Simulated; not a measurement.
Geometry optimisation, RKS B3LYP-D4/def2-SVP.

input.yaml

```yaml
crystal:
  periodic: [false, false, false]
  atoms:
    - { symbol: Si, position_ang: [-1.8916, -0.5497, -0.0127] }
    - { symbol: C, position_ang: [-0.3157, -1.385, 0.228] }
    - { symbol: Al, position_ang: [-0.5701, -3.32342, -0.01286] }
    - { symbol: C, position_ang: [-1.79248, -4.41043, 1.16274] }
    - { symbol: Cl, position_ang: [-1.82247, -6.05766, 0.704] }
    - { symbol: H, position_ang: [-1.8169, 0.4642, -1.139] }
    - { symbol: H, position_ang: [-2.9546, -1.491, -0.3367] }
    - { symbol: H, position_ang: [-2.2687, 0.2341, 1.1963] }
    - { symbol: H, position_ang: [0.05302, -1.20672, 1.21182] }
    - { symbol: H, position_ang: [0.4218, -1.01303, -0.53525] }
    - { symbol: H, position_ang: [0.26921, -4.11309, -1.17689] }
    - { symbol: H, position_ang: [-1.50367, -4.26533, 2.19034] }
    - { symbol: H, position_ang: [-2.89281, -3.89838, 1.01509] }
basis:
  gaussian: { orbitals: def2-SVP }
hamiltonian:
  xc: b3lyp
  dispersion: d4
relax:
  f_tol: 0.015
  max_steps: 40
```

Run as:

```bash
$ dft run input.yaml --threads 2 --pin off --max-ram 3072MiB --backend cpu --events-out ev --progress --plain --runs-dir out
```

Question: Where does it end, and by what steps?

Answer: The run ended unconverged. After 39 steps the energy has fallen by 0.813 eV; Cl5 moved furthest, 2.12 Å. Joined: Al3–Cl5.

```tsv
step	energy less start (eV)	largest force component (eV/Å)	accepted
0	0.0000	3.634	yes
2	-0.5281	0.472	yes
4	-0.5475	0.059	yes
6	-0.5510	0.060	yes
8	-0.5537	0.082	yes
10	-0.5570	0.066	yes
12	-0.5587	0.033	yes
14	-0.5618	0.119	yes
16	-0.5697	0.316	yes
18	-0.5934	0.039	yes
20	-0.6029	0.171	yes
22	-0.6077	0.053	yes
24	-0.6098	0.113	yes
26	-0.6146	0.185	yes
28	-0.6279	0.480	yes
30	-0.6827	0.267	yes
32	-0.7462	0.313	yes
34	-0.8036	0.240	yes
36	-0.7969	0.379	no
38	-0.8131	0.044	yes
39	-0.7752	0.495	no
```

```xyz
13
Properties=species:S:1:pos:R:3
Si -1.695 -0.328 -0.083
C -0.385 -1.665 0.067
Al -1.055 -3.483 -0.217
C -2.001 -4.342 1.282
Cl -0.261 -4.989 1.669
H -1.151 1.054 0.086
H -2.359 -0.394 -1.423
H -2.758 -0.532 0.950
H 0.052 -1.611 1.080
H 0.426 -1.451 -0.652
H -0.962 -4.261 -1.589
H -2.311 -3.778 2.172
H -2.623 -5.235 1.151
```

Run time: 2.6 min on 2 threads of Arm Neoverse V1 (shared host), peak memory 0.3 GiB.
